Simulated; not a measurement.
Problem. Md+, configuration [Rn] 5f13 7s1. All-electron calculation, Dirac Kohn-Sham, PBE, spin-unpolarised, spherical densities, finite nucleus; open shells fill j = l - 1/2 first; Fermi nuclear charge, rms radius 5.89 fm (estimated from 0.836 A^(1/3) + 0.57 fm). Program: a radial shooting solver on a logarithmic mesh with Libxc functionals. Some entries of the table are withheld. Estimate them.

orbital  occ.  eigenvalue (eV)  r(max) (bohr)
1s1/2       2        -145770.5       0.006778
2s1/2       2        -28246.47        0.04183
2p1/2       2        -27373.36            (1)
2p3/2       4        -21215.07            (2)
3s1/2       2        -7338.127         0.1188
3p1/2       2        -6927.871         0.1092
3p3/2       4        -5474.672         0.1292
3d3/2       4        -4828.940        0.09855
3d5/2       6        -4551.924         0.1037
4s1/2       2        -1969.301         0.2633
4p1/2       2              (3)         0.2583
4p3/2       4              (4)         0.2959
4d3/2       4        -1076.984         0.2824
4d5/2       6        -1007.043         0.2927
4f5/2       6              (5)         0.2438
4f7/2       8              (6)         0.2482
5s1/2       2        -457.7743         0.5346
5p1/2       2              (7)         0.5446
5p3/2       4              (8)         0.6191
5d3/2       4        -156.7679         0.6539
5d5/2       6        -141.5356         0.6771
6s1/2       2         -68.2085          1.121
6p1/2       2         -44.3491          1.213
6p3/2       4         -28.8214          1.439
5f5/2       6         -13.3095         0.7971
5f7/2       7         -11.1685         0.8147
7s1/2       1          -9.6692            (9)

Solution. 
(1) 2p1/2 r(max) (bohr): 0.02891
(2) 2p3/2 r(max) (bohr): 0.03909
(3) 4p1/2 eigenvalue (eV): -1776.845
(4) 4p3/2 eigenvalue (eV): -1380.606
(5) 4f5/2 eigenvalue (eV): -606.9336
(6) 4f7/2 eigenvalue (eV): -587.3895
(7) 5p1/2 eigenvalue (eV): -377.5601
(8) 5p3/2 eigenvalue (eV): -274.1398
(9) 7s1/2 r(max) (bohr): 2.986

Run time: the run behind this took 0.19 s on one thread (processor not recorded).
